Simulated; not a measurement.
Reaction (ligand exchange at the Sn–C bond): `C=C[CH2][SnH3]` + `N=C=O` → `O=C=[N][SnH3]` + `C=CC`

Program: an electronic-structure code. Geometries: PBE0-D4/def2-TZVP. ΔE: electronic, gas phase. CCSD(T)/CBS is the MP2 limit (def2-TZVPP, def2-QZVPP) plus CCSD(T) − MP2 in def2-TZVPP, frozen cores. This one scheme is used for every species. DFT in def2-TZVPP. Elements past krypton have def2 core potentials. For Sn outer-core shells are correlated without core-valence functions, which leaves a few kJ/mol of doubt a bond. Each species was taken in one conformer, which may not be the lowest.

`C=C[CH2][SnH3]`:

Cartesian coordinates in Å:
```
C 0.991 0.980 -1.575
C 1.051 0.384 -0.388
C 0.315 -0.840 0.001
Sn -1.373 -0.337 1.260
H 0.389 0.575 -2.384
H 1.542 1.890 -1.777
H 1.668 0.837 0.387
H 0.940 -1.526 0.577
H -0.077 -1.373 -0.867
H -2.495 0.559 0.336
H -0.832 0.609 2.576
H -2.118 -1.758 1.855
```

`N=C=O`:

Cartesian coordinates in Å:
```
N -0.686 -0.340 -0.009
C 0.331 0.254 0.260
O 1.253 0.844 0.647
H -0.898 -0.758 -0.897
```

`O=C=[N][SnH3]`:

```xyz
7

O    -0.591    2.842   -0.911
C    -0.091    1.844   -0.568
N     0.487    0.852   -0.220
Sn    0.105   -1.056    0.329
H     1.251   -1.984   -0.513
H     0.335   -1.098    2.012
H    -1.497   -1.400   -0.129
```

`C=CC`:

Z-matrix (Å, degrees):
```
C
C 1 1.490
H 1 1.095 2 111.0
H 1 1.095 2 111.0 3 118.3
H 1 1.092 2 111.5 3 -120.8
C 2 1.325 1 125.1 3 120.8
H 2 1.088 1 116.2 3 -59.2
H 6 1.084 2 121.6 1 -180.0
H 6 1.086 2 121.4 1 0.0
```

```csv
level,ΔE (kJ/mol)
LDA (SPW92),-47.1
SCS-MP2/def2-TZVPP,-70.0
```

(1) What does CCSD(T)/CBS give? (An estimate is asked.)

Largest T1 diagnostic among the species: 0.018.

## Answers

(1) Computed: -63.9 kJ/mol. The listed levels differ from it by 16.8, -6.1 kJ/mol.

From PBE to PBE0 (25 % exact exchange), in def2-TZVPP and without D4, ΔE moves by −6.5 kJ/mol. Leaving LDA and LC-ωPBE aside and taking each functional with its dispersion term where it has one, the values, not all of them listed here, spread over 20.4 kJ/mol, from BHLYP-D4 to PBE-D4. LDA lies +8.9 kJ/mol from PBE without D4. In def2-TZVPP, CCSD(T) changes the Hartree–Fock value by +29.2 kJ/mol (the triples alone add +3.8 kJ/mol) and MP2 changes it by +30.9 kJ/mol.

CCSD(T)/CBS has its own doubt, a few kJ/mol and more with outer-core shells, so smaller differences from it don't rank the levels.

Wall-clock times of runs on species here (4 to 12 atoms): PBE-D4/def2-TZVPP single point (4 runs), 1.1 to 1.8 s each on 2 to 4 threads; BHLYP-D4/def2-TZVPP single point (4 runs), 1.1 to 2 s each on 2 to 4 threads; LC-wPBE/def2-TZVPP single point, 1.3 s on 4 threads; PBE0-D4/def2-TZVP relaxation (4 runs), 13 to 17 s each on 2 to 4 threads; CCSD(T)/def2-QZVPP single point, 28 s on 2 threads; PBE0-D4/def2-TZVP vibrational analysis (4 runs), 16 s to 13 min each on 2 to 4 threads. The processor was Arm Neoverse V2 (where recorded). Some hosts were shared with other jobs. The program was a development build.
